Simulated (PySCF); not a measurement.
Isomers of C5H11N2PSi.

All values: PBE0/pcSseg-1 (PySCF) at GFN2-xTB geometries, gas phase, one conformer each.

(1) Rank by HOMO energy, highest first.
A. `[CH3:1][C@@H:2]1[C@H:3]([C:4]#[N:5])[CH2:6][N:7]1[SiH2:8][PH2:9]` with C6–N7–Si8–P9 178°, N7–Si8–P9–H -168° and -75°, C1–C2–C3–C4 7°, C2–C3–C6–N7 -8°, C3–C6–N7–Si8 165°, C1–C2–N7–C6 110°
B. `[CH3:1][NH:2][P:3]1(=[N:4][SiH3:5])[CH:6]=[CH:7][CH:8]=[CH:9]1` with C1–N2–P3–N4 -169°
C. `[CH3:1][CH2:2][C@@:3]1([C:4]#[N:5])[CH2:6][NH:7][Si@@H:8]1[PH2:9]` with C1–C2–C3–C4 59°, N7–Si8–P9–H -100° and 167°, C2–C3–C6–N7 127°, C3–C6–N7–Si8 -8°, C6–N7–Si8–P9 126°, C2–C3–Si8–N7 -124°
D. `[CH3:1][c:2]1[n:3][n:4]([SiH:5]([CH3:6])[CH3:7])[cH:8][p:9]1` with N3–N4–Si5–C6 60°

(2) Rank by dipole moment, lowest first.
A. `[CH3:1][C@@H:2]1[C@H:3]([C:4]#[N:5])[CH2:6][N:7]1[SiH2:8][PH2:9]` with C6–N7–Si8–P9 178°, N7–Si8–P9–H -168° and -75°, C1–C2–C3–C4 7°, C2–C3–C6–N7 -8°, C3–C6–N7–Si8 165°, C1–C2–N7–C6 110°
B. `[CH2:1]=[CH:2][C@H:3]([C:4]#[N:5])[CH2:6][NH:7][SiH2:8][PH2:9]` with C1–C2–C3–C4 -135°, C2–C3–C6–N7 62°, C3–C6–N7–Si8 -90°, C6–N7–Si8–P9 -19°, N7–Si8–P9–H -78° and -170°
C. `[N:1]#[C:2][C@@H:3]1[CH2:4][CH2:5][C@@H:6]1[NH:7][SiH2:8][PH2:9]` with C5–C6–N7–Si8 112°, C6–N7–Si8–P9 17°, N7–Si8–P9–H 77° and 170°, C2–C3–C4–C5 -102°, C3–C4–C5–C6 -13°, C4–C5–C6–N7 134°, C2–C3–C6–C5 102°
D. `[CH3:1][NH:2][P:3]1(=[N:4][SiH3:5])[CH:6]=[CH:7][CH:8]=[CH:9]1` with C1–N2–P3–N4 -169°
E. `[CH3:1][C@@H:2]1[C@H:3]([C:4]#[N:5])[CH2:6][NH:7][Si@H:8]1[PH2:9]` with N7–Si8–P9–H -173° and -81°, C1–C2–C3–C4 -49°, C2–C3–C6–N7 36°, C3–C6–N7–Si8 -12°, C6–N7–Si8–P9 -127°
F. `[CH3:1][c:2]1[n:3][n:4]([SiH:5]([CH3:6])[CH3:7])[cH:8][p:9]1` with N3–N4–Si5–C6 60°

(3) Rank by the lowest Hirshfeld charge on any atom, lowest value first.
A. `[CH3:1][c:2]1[n:3][n:4]([SiH:5]([CH3:6])[CH3:7])[cH:8][p:9]1` with N3–N4–Si5–C6 60°
B. `[N:1]#[C:2][C@@H:3]1[CH2:4][CH2:5][C@@H:6]1[NH:7][SiH2:8][PH2:9]` with C5–C6–N7–Si8 112°, C6–N7–Si8–P9 17°, N7–Si8–P9–H 77° and 170°, C2–C3–C4–C5 -102°, C3–C4–C5–C6 -13°, C4–C5–C6–N7 134°, C2–C3–C6–C5 102°
C. `[CH3:1][NH:2][P:3]1(=[N:4][SiH3:5])[CH:6]=[CH:7][CH:8]=[CH:9]1` with C1–N2–P3–N4 -169°
D. `[CH3:1][CH2:2][C@@:3]1([C:4]#[N:5])[CH2:6][NH:7][Si@@H:8]1[PH2:9]` with C1–C2–C3–C4 59°, N7–Si8–P9–H -100° and 167°, C2–C3–C6–N7 127°, C3–C6–N7–Si8 -8°, C6–N7–Si8–P9 126°, C2–C3–Si8–N7 -124°
E. `[CH3:1][C@@H:2]1[C@H:3]([C:4]#[N:5])[CH2:6][N:7]1[SiH2:8][PH2:9]` with C6–N7–Si8–P9 178°, N7–Si8–P9–H -168° and -75°, C1–C2–C3–C4 7°, C2–C3–C6–N7 -8°, C3–C6–N7–Si8 165°, C1–C2–N7–C6 110°

Results:

(1) B (-6.49 eV), D (-6.67 eV), A (-6.83 eV), C (-7.04 eV).

(2) F (2.43 D), C (2.93 D), E (3.09 D), B (3.26 D), A (3.62 D), D (4.46 D).

(3) C (-0.397 e), D (-0.251 e), B (-0.239 e), E (-0.225 e), A (-0.213 e).

All values together:

```tsv
SMILES	μ (D)	HOMO (eV)	LUMO (eV)	lowest IAO charge (e)	highest IAO charge (e)	lowest Hirshfeld charge (e)	highest Hirshfeld charge (e)
N#C[C@@H]1CC[C@@H]1N[SiH2]P	2.93	-7.05	0.12	-0.669 (N)	+0.736 (Si)	-0.239 (N)	+0.323 (Si)
CNP1(=N[SiH3])C=CC=C1	4.46	-6.49	-2.23	-1.040 (N)	+1.481 (P)	-0.397 (N)	+0.424 (P)
C=C[C@H](C#N)CN[SiH2]P	3.26	-7.15	-0.48	-0.678 (N)	+0.722 (Si)	-0.241 (N)	+0.318 (Si)
CC[C@@]1(C#N)CN[Si@@H]1P	4.28	-7.04	-0.56	-0.681 (N)	+0.849 (Si)	-0.251 (N)	+0.350 (Si)
Cc1nn([SiH](C)C)cp1	2.43	-6.67	-0.44	-0.727 (C)	+1.053 (Si)	-0.213 (C)	+0.432 (Si)
C[C@@H]1[C@H](C#N)CN[Si@H]1P	3.09	-6.86	0.21	-0.688 (N)	+0.848 (Si)	-0.247 (N)	+0.329 (Si)
N#C[C@H]1CCN([SiH2]P)C1	4.38	-6.96	0.23	-0.516 (N)	+0.701 (Si)	-0.232 (N)	+0.311 (Si)
C[C@@H]1[C@H](C#N)CN1[SiH2]P	3.62	-6.83	0.09	-0.539 (N)	+0.708 (Si)	-0.225 (N)	+0.312 (Si)
N#C[C@@H]1CC[Si@H](P)NC1	4.37	-7.00	0.24	-0.678 (N)	+0.851 (Si)	-0.244 (N)	+0.340 (Si)
C/C=C(/C#N)CN[SiH2]P	4.54	-7.02	-1.24	-0.669 (N)	+0.714 (Si)	-0.244 (N)	+0.307 (Si)
```

Conformers: `[N:1]#[C:2][C@@H:3]1[CH2:4][CH2:5][C@@H:6]1[NH:7][SiH2:8][PH2:9]` with C5–C6–N7–Si8 112°, C6–N7–Si8–P9 17°, N7–Si8–P9–H 77° and 170°, C2–C3–C4–C5 -102°, C3–C4–C5–C6 -13°, C4–C5–C6–N7 134°, C2–C3–C6–C5 102°; `[CH3:1][NH:2][P:3]1(=[N:4][SiH3:5])[CH:6]=[CH:7][CH:8]=[CH:9]1` with C1–N2–P3–N4 -169°; `[CH2:1]=[CH:2][C@H:3]([C:4]#[N:5])[CH2:6][NH:7][SiH2:8][PH2:9]` with C1–C2–C3–C4 -135°, C2–C3–C6–N7 62°, C3–C6–N7–Si8 -90°, C6–N7–Si8–P9 -19°, N7–Si8–P9–H -78° and -170°; `[CH3:1][CH2:2][C@@:3]1([C:4]#[N:5])[CH2:6][NH:7][Si@@H:8]1[PH2:9]` with C1–C2–C3–C4 59°, N7–Si8–P9–H -100° and 167°, C2–C3–C6–N7 127°, C3–C6–N7–Si8 -8°, C6–N7–Si8–P9 126°, C2–C3–Si8–N7 -124°; `[CH3:1][c:2]1[n:3][n:4]([SiH:5]([CH3:6])[CH3:7])[cH:8][p:9]1` with N3–N4–Si5–C6 60°; `[CH3:1][C@@H:2]1[C@H:3]([C:4]#[N:5])[CH2:6][NH:7][Si@H:8]1[PH2:9]` with N7–Si8–P9–H -173° and -81°, C1–C2–C3–C4 -49°, C2–C3–C6–N7 36°, C3–C6–N7–Si8 -12°, C6–N7–Si8–P9 -127°; `[N:1]#[C:2][C@H:3]1[CH2:4][CH2:5][N:6]([SiH2:7][PH2:8])[CH2:9]1` with C5–N6–Si7–P8 -39°, N6–Si7–P8–H 68° and -25°, C2–C3–C4–C5 120°, C3–C4–C5–N6 -25°, C4–C5–N6–Si7 -105°, C5–N6–C9–C3 -40°; `[CH3:1][C@@H:2]1[C@H:3]([C:4]#[N:5])[CH2:6][N:7]1[SiH2:8][PH2:9]` with C6–N7–Si8–P9 178°, N7–Si8–P9–H -168° and -75°, C1–C2–C3–C4 7°, C2–C3–C6–N7 -8°, C3–C6–N7–Si8 165°, C1–C2–N7–C6 110°; `[N:1]#[C:2][C@@H:3]1[CH2:4][CH2:5][Si@H:6]([PH2:7])[NH:8][CH2:9]1` with C5–Si6–P7–H 80° and 173°, C2–C3–C4–C5 167°, C3–C4–C5–Si6 57°, C4–C5–Si6–P7 78°, C5–Si6–N8–C9 42°; `[CH3:1]/[CH:2]=[C:3](/[C:4]#[N:5])[CH2:6][NH:7][SiH2:8][PH2:9]` with C2–C3–C6–N7 102°, C3–C6–N7–Si8 85°, C6–N7–Si8–P9 35°, N7–Si8–P9–H -97° and 169°.

Timing: 10 timed runs behind this (PBE0/pcSseg-1 NMR shielding; inputs of 20 atoms) needed 50 s to 2 min of wall time each (median 84 s), on one thread of various Arm Neoverse and Intel Xeon processors. The hosts were shared with other jobs.
